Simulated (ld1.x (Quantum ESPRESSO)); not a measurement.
# An odd input for ld1.x (Quantum ESPRESSO) 7.5 (Hg (Z = 80))

Command:

```bash
ld1.x < Hg.in > Hg.out
```

Input:

```
&input
   title='Hg', zed=80., rel=1, dft='PBE', iswitch=3,
   config='[Xe] 4f14 5d10 5f-2 6s2 6p0',
   nld=4, rlderiv=2.65, eminld=-11.0, emaxld=5.0, deld=0.04
 /
 &inputp
   pseudotype=2, tm=.true., lloc=0,
   nlcc=.true., rcore=0.55,
   file_pseudopw='Hg.UPF', file_wfcaegen='ae.wfc', file_wfcncgen='nc.wfc', file_beta='beta', file_chi='chi'
 /
5
5P  2  1   6.00   0.00  1.05  1.05  0.0
5D  3  2  10.00   0.00  2.30  2.30  0.0
5F  4  3  -2.00  -0.20  2.45  2.45  0.0
5S  1  0   2.00   0.00  1.30  1.30  0.0
 &test
   configts(1)='5s2 5p6 5d10 6s2 6p0'
 /
```

Output:

```
Program LD1 v.7.5

 %%%%%%%%%%%%%%%%%%%%%%%%%%%%%%%%%%%%%%%%%%%%%%%%%%%%%%%%%%%%%%%%%%%%%%%%%%%%%%
     Error in routine read_psconfig (5010):
     reading pseudo wavefunctions configuration
 %%%%%%%%%%%%%%%%%%%%%%%%%%%%%%%%%%%%%%%%%%%%%%%%%%%%%%%%%%%%%%%%%%%%%%%%%%%%%%

     stopping ...
```

**Question.** This input was made by a single change from one that runs to its end. What was changed?

**Answer.** The change: count of waves off by +1. The program refuses the input: "read_psconfig: reading pseudo wavefunctions configuration".
